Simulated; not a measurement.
Hs, configuration [Rn] 5f14 6d6 7s2 (the NIST ground configuration).

Calculated with a radial shooting solver on a logarithmic mesh with Libxc functionals: scalar-relativistic Kohn-Sham, PBE, spin-polarised, spherical densities, point nucleus; open shells are filled with parallel spins first (spin-orbit coupling, left out, can overturn this in heavy ions); hard spherical wall at 3 bohr.

Energy parts (eV):
| part | energy |
|---|---|
| total | -1159808.81 |
| kinetic | 1509884.88 |
| electron-nucleus | -3072049.29 |
| Hartree | 419749.63 |
| exchange-correlation | -17394.04 |

Orbitals (lengths in bohr, moments of r in powers of bohr; r(max) is where P^2 peaks):
orbital  occ.  eigenvalue (eV)       <r^4>   <1/r>    r(max)
1s down     1        -175138.8   7.694e-08   173.9  0.005744
1s up       1        -175138.8   7.694e-08   173.9  0.005744
2s up       1        -35007.30   9.620e-06   40.92   0.03662
2s down     1        -35007.16   9.620e-06   40.92   0.03662
2p up       3        -26799.82  0.00001108   29.84   0.03347
2p down     3        -26799.70  0.00001108   29.84   0.03347
3s up       1        -9259.638   0.0003417   14.66    0.1055
3s down     1        -9259.590   0.0003417   14.66    0.1055
3p up       3        -7061.722   0.0004875   11.65    0.1133
3p down     3        -7061.673   0.0004875   11.65    0.1133
3d up       5        -5655.484   0.0003892   10.55   0.09361
3d down     5        -5655.390   0.0003892   10.55   0.09361
4s up       1        -2568.369    0.006449   6.402    0.2340
4s down     1        -2568.257    0.006449   6.402    0.2340
4p up       3        -1857.850     0.01019   5.267    0.2598
4p down     3        -1857.751     0.01019   5.267    0.2598
4d up       5        -1322.177     0.01242   4.726    0.2624
4d down     5        -1322.057     0.01241   4.726    0.2624
4f up       7        -809.5623     0.01164   4.375    0.2220
4f down     7        -809.4484     0.01164   4.375    0.2220
5s up       1        -620.7812     0.09687   3.007    0.4693
5s down     1        -620.5032     0.09690   3.006    0.4693
5p up       3        -387.9219      0.1752   2.476    0.5348
5p down     3        -387.6851      0.1752   2.475    0.5349
5d up       5        -196.9026      0.3147   2.101    0.5906
5d down     5        -196.6793      0.3135   2.102    0.5907
6s up       1         -86.0434       2.023   1.309    0.9535
6s down     1         -84.9467       1.973   1.319    0.9508
6p up       3         -29.5804       5.092  0.9878     1.177
6p down     3         -27.5051       4.978  0.9977     1.169
5f up       7         -22.3421       1.087   1.610    0.6712
5f down     7         -21.8021       1.042   1.619    0.6708
6d up       5          13.7573       11.10  0.7457     1.574
6d down     1          16.4485       11.08  0.7488     1.566
7s up       1          18.7001       17.39  0.6961     1.994
7s down     1          21.1583       17.51  0.6911     1.996
7p up       0          44.9468       19.87  0.7256     2.192
7p down     0          46.9610       20.04  0.7206     2.193
6f up       0          52.4960       17.90  0.6680     2.024
6f down     0          55.0548       18.06  0.6612     2.029
7d up       0          82.4034       19.45  0.7881     2.347
7d down     0          84.2306       19.52  0.7886     2.349

The highest occupied level is 7s down at 21.158 eV. Spin moment in Bohr magnetons: 4. Summed over all electrons, <r^2> = 60.06 bohr^2, which gives a Langevin (diamagnetic) susceptibility term of -47.6 x 10^-6 cm^3/mol.

Timing: the calculation behind this took 0.39 s on one thread (processor not recorded).
